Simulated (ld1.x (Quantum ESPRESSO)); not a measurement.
# Building the ultrasoft potential for Mo (PBE, scalar-relativistic).

ld1.x (Quantum ESPRESSO) 7.5 was run on this input:

```
&input
   title='Mo', zed=42., rel=1, dft='PBE', iswitch=3,
   config='[Kr] 4d6 5s0 5p0',
   nld=3, rlderiv=4.10, eminld=-2.0, emaxld=5.0, deld=0.02
 /
 &inputp
   pseudotype=3, tm=.true., lloc=-1, rcloc=3.10,
   nlcc=.true., new_core_ps=.true., rcore=1.35,
   which_augfun='PSQ', rmatch_augfun=1.90,
   file_pseudopw='Mo.UPF', file_wfcaegen='ae.wfc', file_wfcncgen='nc.wfc', file_beta='beta', file_chi='chi', file_wfcusgen='us.wfc'
 /
6
5S  1  0   0.00   0.00  2.40  3.15  0.0
5S  1  0   0.00   2.00  2.40  3.15  0.0
5P  2  1   0.00   0.00  3.45  3.80  0.0
5P  2  1   0.00   2.60  3.45  3.80  0.0
4D  3  2   6.00   0.00  1.90  2.20  0.0
4D  3  2   0.00   1.85  1.90  2.20  0.0
 &test
   configts(1)='4d6 5s0 5p0'
 /
```

Command:

```bash
ld1.x < Mo.in > Mo.out
```

The program printed (shortened: banner, matrices, multipoles, cross overlaps and the repeated all-electron block are left out):

```
Program LD1 v.7.5
     --------------------------- All-electron run ----------------------------

     Mo
     scalar relativistic calculation

     atomic number is 42.00
     dft =PBE   lsd =0 sic =0 latt =0  beta=0.20 tr2=1.0E-14
     Exchange-correlation= PBE
                           (   1   4   3   4   0   0   0)
     mesh =1229 r(mesh) = 100.71859 a.u. xmin = -7.00 dx = 0.01250
     1 Ry =  13.60569312 eV, c = 137.03599908

     n l     nl                  e(Ry)          e(Ha)          e(eV)
     1 0     1S 1( 2.00)     -1456.7862      -728.3931    -19820.5863
     2 0     2S 1( 2.00)      -205.6033      -102.8017     -2797.3757
     2 1     2P 1( 6.00)      -183.7851       -91.8926     -2500.5243
     3 0     3S 1( 2.00)       -34.8602       -17.4301      -474.2977
     3 1     3P 1( 6.00)       -27.7096       -13.8548      -377.0082
     4 0     4S 1( 2.00)        -4.5722        -2.2861       -62.2073
     4 1     4P 1( 6.00)        -2.6790        -1.3395       -36.4495
     3 2     3D 1(10.00)       -16.0765        -8.0383      -218.7323
     4 2     4D 1( 6.00)        -0.1696        -0.0848        -2.3082
     5 0     5S 1( 0.00)        -0.2538        -0.1269        -3.4532
     5 1     5P 1( 0.00)        -0.0555        -0.0278        -0.7555

     final scf error:  5.6E-15 reached in  37 iterations

     Etot =   -8097.187759 Ry,   -4048.593879 Ha, -110167.851807 eV

     Ekin =    8348.856550 Ry,    4174.428275 Ha,  113591.980145 eV
     Encl =  -19520.588888 Ry,   -9760.294444 Ha, -265591.141990 eV
     Eh   =    3321.676875 Ry,    1660.838437 Ha,   45193.716209 eV
     Exc  =    -247.132295 Ry,    -123.566148 Ha,   -3362.406170 eV

     normalization and overlap integrals

     s(1S/1S) =  1.000000  <r> =   0.0352  <r2> =    0.0017  r(max) =   0.0229
     s(2S/2S) =  1.000000  <r> =   0.1537  <r2> =    0.0279  r(max) =   0.1303
     s(2P/2P) =  1.000000  <r> =   0.1339  <r2> =    0.0219  r(max) =   0.1041
     s(3S/3S) =  1.000000  <r> =   0.4289  <r2> =    0.2107  r(max) =   0.3819
     s(3P/3P) =  1.000000  <r> =   0.4306  <r2> =    0.2158  r(max) =   0.3771
     s(4S/4S) =  1.000000  <r> =   1.1102  <r2> =    1.3989  r(max) =   0.9874
     s(4P/4P) =  1.000000  <r> =   1.2441  <r2> =    1.7800  r(max) =   1.0777
     s(3D/3D) =  1.000000  <r> =   0.4153  <r2> =    0.2074  r(max) =   0.3246
     s(4D/4D) =  1.000000  <r> =   2.1686  <r2> =    6.1807  r(max) =   1.4012
     s(5S/5S) =  1.000000  <r> =   3.7713  <r2> =   16.5225  r(max) =   3.0414
     s(5P/5P) =  1.000000  <r> =   6.0091  <r2> =   43.3459  r(max) =   4.4809

     ------------------------ End of All-electron run ------------------------

     --------------------- Generating US pseudopotential ---------------------

      Generating local potential from pseudized AE potential:
      Matching radius rcloc =   3.1000

      Local pseudo, rcloc= 3.118 Estimated cut-off energy=     2.53 Ry

      Computing core charge for nlcc:

       r > 1.37 : true rho core
      Core charge pseudized with two Bessel functions
      Integrated core pseudo-charge :  11.91
      Wfc-us  5S rcutus= 3.118  Estimated cut-off energy=     4.61 Ry
      Wfc-us  5S rcutus= 3.118  Estimated cut-off energy=     9.76 Ry
      Wfc-us  5P rcutus= 3.809  Estimated cut-off energy=     5.04 Ry
      Wfc-us  5P rcutus= 3.809  Estimated cut-off energy=     4.87 Ry
      Wfc-us  4D rcutus= 2.198  Estimated cut-off energy=    23.74 Ry
      Wfc-us  4D rcutus= 2.198  Estimated cut-off energy=    42.09 Ry

      Problem with multipole  1  0:  6  2 l3=  2      0.0000156
      Problem with multipole  3  1:  6  2 l3=  3      0.0000122
      Problem with multipole  4  1:  6  2 l3=  1      0.0000169
      Problem with multipole  4  1:  6  2 l3=  3      0.0000604

     Q pseudized with Bessel functions
     Expected ecutrho=     297.6904 due to l1=  1   l2=  2

     ------------------- End of pseudopotential generation -------------------

     Computing logarithmic derivative in   4.08001
     Computing logarithmic derivative in   4.08001
     Computing the partial wave expansion
     R is outside the sphere for l=    0 j= 0.00
     R is outside the sphere for l=    0 j= 0.00
     R is outside the sphere for l=    1 j= 0.00
     R is outside the sphere for l=    1 j= 0.00
     R is outside the sphere for l=    2 j= 0.00
     R is outside the sphere for l=    2 j= 0.00

     ---------------------- Testing the pseudopotential ----------------------

     Mo
     scalar relativistic calculation

     atomic number is 42.00   valence charge is  6.00
     dft =PBE   lsd =0 sic =0 latt =0  beta=0.20 tr2=1.0E-14
     mesh =1229 r(mesh) = 100.71859 xmin = -7.00 dx = 0.01250

     n l     nl             e AE (Ry)        e PS (Ry)    De AE-PS (Ry)
     3 2     4D   1( 6.00)       -0.16965       -0.16965        0.00000
     1 0     5S   1( 0.00)       -0.25380       -0.25380        0.00000
     2 1     5P   1( 0.00)       -0.05553       -0.05553        0.00000

     eps = 3.8E-17  iter =  4

     Etot =   -8097.187759 Ry,   -4048.593879 Ha, -110167.851807 eV
     Etotps =   -34.770582 Ry,     -17.385291 Ha,    -473.077873 eV

     Ekin =      13.132814 Ry,       6.566407 Ha,     178.681035 eV
     Encl =     -34.428460 Ry,     -17.214230 Ha,    -468.423062 eV
     Ehrt =      16.006806 Ry,       8.003403 Ha,     217.783693 eV
     Ecxc =     -25.040470 Ry,     -12.520235 Ha,    -340.692957 eV
     (Ecc =     -18.262186 Ry,      -9.131093 Ha,    -248.469700 eV)
     Epseu=      -4.441272 Ry,      -2.220636 Ha,     -60.426583 eV

     ---------------------- End of pseudopotential test ----------------------
```

Generation and configuration tests took about 3.4 s on one core of a shared server CPU.

Transferability test of the new file with ld1.x, input:

```
&input
   title='Mo', zed=42., rel=1, dft='PBE', iswitch=2,
   config='[Kr] 4d6 5s0 5p0'
 /
 &test
   file_pseudo='Mo.UPF', nconf=8,
   configts(1)='4d6 5s0 5p0',
   configts(2)='4d5 5s1 5p0',
   configts(3)='4d5 5s0 5p0',
   configts(4)='4d4 5s0 5p0',
   configts(5)='4d4 5s1 5p1',
   configts(6)='4d5 5s0.5 5p0',
   configts(7)='4d5.5 5s0.5 5p0',
   configts(8)='4d5 5s0 5p1'
 /
```

```bash
ld1.x < Mo.test.in > Mo.test.out
```

Pseudopotential blocks of its output, shortened (energy terms left out; the distinct warnings before each block abridged to one line each):

```
     ---------------------- Testing the pseudopotential ----------------------

     n l     nl             e AE (Ry)        e PS (Ry)    De AE-PS (Ry)
     3 2     4D   1( 6.00)       -0.16965       -0.16965        0.00000
     1 0     5S   1( 0.00)       -0.25380       -0.25380        0.00000
     2 1     5P   1( 0.00)       -0.05553       -0.05553        0.00000

     eps = 3.8E-17  iter =  4

     Etot =   -8097.187759 Ry,   -4048.593880 Ha, -110167.851813 eV
     Etotps =   -34.770582 Ry,     -17.385291 Ha,    -473.077873 eV

     ---------------------- End of pseudopotential test ----------------------

          ---------------------- Testing the pseudopotential ----------------------

     n l     nl             e AE (Ry)        e PS (Ry)    De AE-PS (Ry)
     3 2     4D   1( 5.00)       -0.27582       -0.28029        0.00446
     1 0     5S   1( 1.00)       -0.30034       -0.29870       -0.00164
     2 1     5P   1( 0.00)       -0.07669       -0.07555       -0.00114

     eps = 2.6E-15  iter = 11

     Etot =   -8097.243804 Ry,   -4048.621902 Ha, -110168.614336 eV
     Etotps =   -34.824222 Ry,     -17.412111 Ha,    -473.807674 eV
     dEtot_ae =      -0.056044 Ry
     dEtot_ps =      -0.053639 Ry,   Delta E=      -0.002405 Ry

     ---------------------- End of pseudopotential test ----------------------

          ---------------------- Testing the pseudopotential ----------------------

     n l     nl             e AE (Ry)        e PS (Ry)    De AE-PS (Ry)
     3 2     4D   1( 5.00)       -0.76541       -0.77133        0.00592  !
     1 0     5S   1( 0.00)       -0.72238       -0.72245        0.00007
     2 1     5P   1( 0.00)       -0.43422       -0.43408       -0.00014

     eps = 3.3E-16  iter = 11

     Etot =   -8096.737397 Ry,   -4048.368698 Ha, -110161.724320 eV
     Etotps =   -34.318566 Ry,     -17.159283 Ha,    -466.927879 eV
     dEtot_ae =       0.450362 Ry
     dEtot_ps =       0.452016 Ry,   Delta E=      -0.001654 Ry

     ---------------------- End of pseudopotential test ----------------------

          Warning: n=3, l=2 expected 0 nodes, found 1
     ---------------------- Testing the pseudopotential ----------------------

     n l     nl             e AE (Ry)        e PS (Ry)    De AE-PS (Ry)
     3 2     4D   1( 4.00)       -1.53074       -1.57218        0.04144  !
     1 0     5S   1( 0.00)       -1.30116       -1.31171        0.01055  !
     2 1     5P   1( 0.00)       -0.93263       -0.94099        0.00835  !

     eps = 2.0E-15  iter =  9

     Etot =   -8095.600994 Ry,   -4047.800497 Ha, -110146.262764 eV
     Etotps =   -33.162144 Ry,     -16.581072 Ha,    -451.193960 eV
     dEtot_ae =       1.586766 Ry
     dEtot_ps =       1.608438 Ry,   Delta E=      -0.021672 Ry

     ---------------------- End of pseudopotential test ----------------------

          ---------------------- Testing the pseudopotential ----------------------

     n l     nl             e AE (Ry)        e PS (Ry)    De AE-PS (Ry)
     3 2     4D   1( 4.00)       -0.50858       -0.52997        0.02139  !
     1 0     5S   1( 1.00)       -0.42105       -0.42122        0.00017
     2 1     5P   1( 1.00)       -0.15369       -0.15303       -0.00066

     eps = 2.5E-15  iter = 12

     Etot =   -8096.968939 Ry,   -4048.484469 Ha, -110164.874606 eV
     Etotps =   -34.536679 Ry,     -17.268339 Ha,    -469.895452 eV
     dEtot_ae =       0.218821 Ry
     dEtot_ps =       0.233904 Ry,   Delta E=      -0.015083 Ry

     ---------------------- End of pseudopotential test ----------------------

          ---------------------- Testing the pseudopotential ----------------------

     n l     nl             e AE (Ry)        e PS (Ry)    De AE-PS (Ry)
     3 2     4D   1( 5.00)       -0.51001       -0.51499        0.00497
     1 0     5S   1( 0.50)       -0.50411       -0.50322       -0.00089
     2 1     5P   1( 0.00)       -0.24675       -0.24594       -0.00081

     eps = 7.0E-15  iter = 12

     Etot =   -8097.043394 Ry,   -4048.521697 Ha, -110165.887628 eV
     Etotps =   -34.624410 Ry,     -17.312205 Ha,    -471.089099 eV
     dEtot_ae =       0.144365 Ry
     dEtot_ps =       0.146172 Ry,   Delta E=      -0.001807 Ry

     ---------------------- End of pseudopotential test ----------------------

          ---------------------- Testing the pseudopotential ----------------------

     n l     nl             e AE (Ry)        e PS (Ry)    De AE-PS (Ry)
     3 2     4D   1( 5.50)       -0.21805       -0.21927        0.00122
     1 0     5S   1( 0.50)       -0.27516       -0.27410       -0.00107
     2 1     5P   1( 0.00)       -0.06482       -0.06414       -0.00068

     eps = 2.6E-15  iter =  9

     Etot =   -8097.223237 Ry,   -4048.611618 Ha, -110168.334509 eV
     Etotps =   -34.805610 Ry,     -17.402805 Ha,    -473.554450 eV
     dEtot_ae =      -0.035478 Ry
     dEtot_ps =      -0.035028 Ry,   Delta E=      -0.000450 Ry

     ---------------------- End of pseudopotential test ----------------------

          ---------------------- Testing the pseudopotential ----------------------

     n l     nl             e AE (Ry)        e PS (Ry)    De AE-PS (Ry)
     3 2     4D   1( 5.00)       -0.36978       -0.37526        0.00548  !
     1 0     5S   1( 0.00)       -0.36632       -0.36552       -0.00080
     2 1     5P   1( 1.00)       -0.12816       -0.12751       -0.00065

     eps = 7.4E-15  iter = 12

     Etot =   -8097.013001 Ry,   -4048.506501 Ha, -110165.474109 eV
     Etotps =   -34.593701 Ry,     -17.296850 Ha,    -470.671278 eV
     dEtot_ae =       0.174758 Ry
     dEtot_ps =       0.176881 Ry,   Delta E=      -0.002123 Ry

     ---------------------- End of pseudopotential test ----------------------
```
